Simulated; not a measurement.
`C[SiH2]BO` + `O=[CH][GeH2][Cl]` → `[CH3][GeH]([Cl])[CH]=O` + `OB[SiH3]`  (formal exchange of groups at a C–Si bond)

Computed with an electronic-structure code on PBE0-D4/def2-TZVP structures; ΔE is electronic, products minus reactants. CCSD(T)/CBS is the MP2 limit (def2-TZVPP, def2-QZVPP) plus CCSD(T) − MP2 in def2-TZVPP, frozen cores. Functionals use def2-TZVPP. B3LYP here is the variant with VWN-RPA as its local correlation; programs differ in this. For Ge outer-core shells are correlated without core-valence functions, which leaves a few kJ/mol of doubt a bond. Scalar relativity is left out up to krypton. One conformer a species, not always the lowest.

```tsv
level	ΔE (kJ/mol)	difference from CCSD(T)/CBS
r2SCAN-D4	-2.9	3.5
B3LYP-D4	-4.2	2.2
ωB97M-V	-3.5	2.9
B2PLYP	-5.2	1.2
r2SCAN	-2.6	3.8
B3LYP	-2.9	3.5
SCS-MP2/def2-TZVPP	-8.9	-2.5
HF/def2-QZVPP	-3.5	2.9
HF/CBS(def2)	-3.4	3.0
CCSD/CBS(def2)	-5.9	0.5
CCSD(T)/CBS	-6.4	0
```

Largest T1 diagnostic among the species: 0.014.

In def2-TZVPP, CCSD(T) changes the Hartree–Fock value by −3.8 kJ/mol (the triples alone add −0.5 kJ/mol) and MP2 changes it by −5.0 kJ/mol.

CCSD(T)/CBS has its own doubt, a few kJ/mol and more with outer-core shells, so smaller differences from it don't rank the levels.

Wall times of runs on species here (7 to 11 atoms): PBE0-D4/def2-TZVPP single point (4 runs), 1.9 to 3.7 s each; CCSD(T)/def2-TZVPP single point (4 runs), 23 s to 7.1 min each. They ran on 2 to 4 threads of Arm Neoverse V1 or Arm Neoverse V2. The hosts were shared, so the times are rough. The program was a development build.
